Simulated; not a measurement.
Input file:

```yaml
crystal:
  periodic: [false, false, false]
  atoms:
    - { symbol: H, position_ang: [-0.6633, 1.2854, 0.7155] }
    - { symbol: Si, position_ang: [-0.6934, 0.2474, -0.8452] }
    - { symbol: C, position_ang: [0.5742, -0.3453, 0.5833] }
    - { symbol: C, position_ang: [0.8807, -1.4456, -0.118] }
    - { symbol: C, position_ang: [0.0452, -1.4265, -1.3715] }
    - { symbol: O, position_ang: [1.0324, 0.0995, 1.723] }
    - { symbol: H, position_ang: [0.3037, 1.0914, 2.0341] }
    - { symbol: O, position_ang: [-0.5635, 1.9949, 1.7629] }
    - { symbol: H, position_ang: [-2.1564, 0.2599, -0.7063] }
    - { symbol: H, position_ang: [-0.2791, 1.3723, -1.6982] }
    - { symbol: H, position_ang: [1.5935, -2.2085, 0.1497] }
    - { symbol: H, position_ang: [-0.6529, -2.262, -1.4348] }
    - { symbol: H, position_ang: [0.6372, -1.4284, -2.2873] }
    - { symbol: H, position_ang: [-0.0584, 2.7654, 1.4928] }
basis:
  gaussian: { orbitals: def2-SVP }
hamiltonian:
  xc: hf
relax:
  f_tol: 0.15
  max_steps: 25
  restrain:
    - { distance: [5, 6], at: 0.97, k: 30.0 }
    - { distance: [0, 7], at: 0.97, k: 30.0 }
    - { distance: [1, 0], at: 2.72, k: 30.0 }
    - { distance: [6, 7], at: 2.27, k: 30.0 }
```

Run as:

```bash
$ dft run input.yaml --threads 2 --pin off --max-ram 3072MiB --backend cpu --events-out ev --progress --plain --runs-dir out
```

Hardware: 2 threads of Arm Neoverse V1 (shared host).

Problem. Roughly how long does this run take, and how much memory?

Solution. 35 s, with a peak of 0.29 GiB, for 14 ionic steps.
